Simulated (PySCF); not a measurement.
AsGaH6O, neutral, multiplicity 1. Atoms are numbered in the order given.

```xyz
9

Ga    -0.9162    -0.1687     0.9274
H     -0.2976    -1.2058     1.9356
H     -2.2153    -0.3564     0.0744
O     -0.4331     1.5736     1.1168
H      0.2113     1.7174     1.8163
As     0.9055    -0.2249    -1.1091
H      2.2768     0.2584    -0.6922
H      0.6251     0.8912    -2.0876
H      1.3867    -1.2406    -2.1297
```

Coordinates come from a PBE0-D3(BJ)/def2-SVP optimisation. The structure was generated by enumeration; whether it is a known compound was not checked.

The numbers are results of PySCF with PBE/pcSseg-1, not measurements.

GIAO shieldings, no solvent; atoms listed in one row are averaged. δ = σ(ref) − σ: ¹H against TMS (σ = 31.49 ppm); ¹⁷O against H2O (σ = 334.3 ppm); ⁷⁵As against AsH3 (σ = 1870.9 ppm), references at their B3LYP-D3(BJ)/def2-TZVP geometries, non-relativistic.

```tsv
nucleus	atoms	count	δ (ppm)
¹H	H2	1	5.73
¹H	H3	1	5.45
¹H	H7, H8, H9	3	3.60
¹H	H5	1	1.14
¹⁷O	O4	1	61.6
⁷⁵As	As6	1	106.9
```
